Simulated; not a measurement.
Molecule: CH₅O₃Si, net charge -1, singlet state. It need not be the lowest isomer of its formula. Whether it binds its extra electron was not tested at this geometry. 
Coordinates optimised at B3LYP-D3(BJ)/def2-TZVP:
SMILES: C[Si]([O-])(O)O
```xyz
10

C      1.3903     0.6054    -0.9905
Si    -0.0767    -0.1188    -0.0344
O     -0.7716    -1.4094    -0.5689
O     -1.1266     1.2175     0.0702
O      0.5738    -0.3019     1.5284
H      1.0923     0.8729    -2.0079
H      1.7763     1.5059    -0.5024
H      2.2049    -0.1212    -1.0539
H     -2.0108     0.8787    -0.0996
H      0.2636    -1.1536     1.8507
```
Charge -1, spin multiplicity 1.

Basis-set convergence of Hartree-Fock and MP2 correlation energies (hartree) with the program. Valence correlation only, unless marked. Spin-orbit coupling is left out. No relativistic terms. This anion needs diffuse functions, which these sets lack.

```json
[
 {"basis": "cc-pV(D+d)Z", "functions": "104", "E(HF)": "-554.47071", "E(corr, MP2)": "-0.81087"},
 {"basis": "cc-pV(T+d)Z", "functions": "229", "E(HF)": "?", "E(corr, MP2)": "?"}
]
```

What belongs in the gaps?


- cc-pV(T+d)Z, E(HF): -554.59844
- cc-pV(T+d)Z, E(corr, MP2): -1.03756
